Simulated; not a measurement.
Reactions of `[OH][AlH][SiH2]O`.

Isolated molecules relaxed with PBE0-D4/def2-TZVP; ΔE leaves out vibrations. CBS: MP2 limit from def2 TZ/QZ plus the TZ coupled-cluster correction, frozen cores. This one scheme is used for every species. DFT in def2-TZVPP. def2 core potentials past Kr. For As, Br, Ge, In outer-core shells are correlated without core-valence functions, which leaves a few kJ/mol of doubt a bond. Scalar relativity is left out up to krypton. One conformer a species, not always the lowest.

```
                                                                                    reaction  HF/CBS(def2) (kJ/mol)  ωB97X-V (kJ/mol)  PBE-D4 (kJ/mol)  CCSD(T)/CBS(def2) (kJ/mol)
`[OH][AlH][SiH2]O` + `[SiH3][CH2][GeH2][PH2]` → `[OH][AlH][SiH2]P` + `[OH][GeH2][CH2][SiH3]`                     47                41               38                          43
                                     `[OH][AlH][SiH2]O` + `BO` → `B[O][AlH][OH]` + `O[SiH3]`                   -180              -150             -125                        -153
     `[OH][AlH][SiH2]O` + `[NH2][In]([Br])[Br]` → `[NH2][AlH][SiH2]O` + `[OH][In]([Br])[Br]`                     30                27               23                          29
                                    `[OH][AlH][SiH2]O` + `FBS` → `O[SiH2]SBF` + `[OH][AlH2]`                    -82               -77              -65                         -78
                                          `[OH][AlH][SiH2]O` + H₂ → `O[SiH3]` + `[OH][AlH2]`                    -62               -32              -12                         -30
                                      `[OH][AlH][SiH2]O` + H₂S → `[OH][AlH][SH]` + `O[SiH3]`                   -141              -126             -112                        -129
                             `[OH][AlH][SiH2]O` + `CBC(C)F` → `C[SiH2][AlH][OH]` + `CBC(O)F`                    114               101               92                         108
                `[OH][AlH][SiH2]O` + `O[SiH]1OCS1` → `O[SiH2][Al]([OH])[OH]` + `C1O[SiH2]S1`                    -18               -18              -16                         -20
                              `[OH][AlH][SiH2]O` + `[AsH3]` → `O[SiH2][AsH2]` + `[OH][AlH2]`                    -41               -37              -29                         -40
                            `[OH][AlH][SiH2]O` + `CCCC=O` → `O=[CH][AlH][OH]` + `CCC[SiH2]O`                     11                11               20                           6
```

Largest T1 diagnostic: 0.015, for `O=[CH][AlH][OH]`.

Wall-clock times of runs on species here (2 to 15 atoms): PBE-D4/def2-TZVPP single point (27 runs), 0.1 to 6 s each on 2 to 4 threads; PBE0-D4/def2-TZVPP single point (27 runs), 0.05 to 10 s each on 2 to 4 threads; wB97X-V/def2-TZVPP single point (27 runs), 0.15 to 19 s each on 2 to 4 threads; PBE0-D4/def2-TZVP relaxation (27 runs), 0.15 s to 2.6 min each on 2 to 4 threads; CCSD(T)/def2-TZVPP single point (27 runs), 0.1 s to 10 min each on 2 to 4 threads, plus one NVIDIA H100 GPU for one of the runs; PBE0-D4/def2-TZVP vibrational analysis (20 runs), 0.15 s to 7.3 min each on 2 to 4 threads. They ran on various AMD EPYC, Arm Neoverse and Intel Xeon processors (where recorded). Some hosts and some GPUs were shared, and the program was a development build.
